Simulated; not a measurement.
## Which isomer of FH2InOSi gives these data?

These gas-phase data were calculated for one isomer of FH2InOSi at PBE0-D3(BJ)/def2-SVP (harmonic, unscaled wavenumbers; equilibrium rotational constants with average atomic masses):

| Quantity | Value |
| --- | --- |
| rotational constants | 11.27, 1.075, 0.993 GHz |
| all wavenumbers above 1500 cm⁻¹ | 2245, 2237 |
| dipole moment | 3.54 D (PBE0/def2-TZVPD) |

Candidates:

(1) `F[SiH2][O][In]`, a singlet
(2) `O[Si@@H](F)[In]`, a singlet

**Question.** Which candidate do the data belong to?

**Answer.** Candidate (1). No mode falls between 3300 and 4000 cm⁻¹, where the O–H stretch of (2) would stand.

The same quantities for all candidates:

```tsv
	rotational constants (GHz)	wavenumbers above 1500 cm⁻¹	dipole (D)	E above the lowest, PBE0-D3(BJ)/def2-SVP (kcal/mol)
(1)	11.27, 1.075, 0.993	2245, 2237	3.54	0.0
(2)	6.586, 1.161, 1.035	3938, 2166	3.38	32.0
```

Harmonic stretches to hydrogen usually lie a few per cent above observed fundamentals. Each candidate is one conformer. Atoms past krypton carry core potentials. Programs: an electronic-structure code.

Run times: 6 timed runs behind this (inputs of 6 atoms) took 3.3 to 28 s of wall time each (median 8.4 s), on 2 threads of Intel Xeon 6975P-C (Granite Rapids). The hosts were shared, so the times are rough. The program was a development build.
